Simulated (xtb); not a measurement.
H₄F₄Ga₂N₂, singlet, geometry from GFN2-xTB (such geometries of metal compounds can be far from the true shape).

Here is a job for xtb.
```
$ xtb mol.xyz --gfn 0 --json

# file mol.xyz
12

Ga     1.37827249    -0.04472846    -0.00935984
Ga    -1.37827249     0.04472846     0.00935984
N      0.04647022     1.43608524    -0.01979236
H      0.06017003     2.03189541    -0.84967820
H      0.07205032     2.05415564     0.79336359
F      2.25330853    -0.05244563     1.48518667
F      2.23161052    -0.09310143    -1.51564374
N     -0.04647022    -1.43608524     0.01979236
H     -0.07205032    -2.05415564    -0.79336359
H     -0.06017003    -2.03189541     0.84967820
F     -2.23161052     0.09310143     1.51564374
F     -2.25330853     0.05244563    -1.48518667
```

Give the partial charges in atom order at the level xtb with GFN0-xTB.

Ga1 0.85, Ga2 0.85, N3 -0.88, H4 0.27, H5 0.27, F6 -0.26, F7 -0.26, N8 -0.88, H9 0.27, H10 0.27, F11 -0.26, F12 -0.26

What is the computed total energy (GFN0-xTB)?

-26.1886 Eh

Estimate the HOMO-LUMO gap that GFN0-xTB returns for this input.

6.14 eV
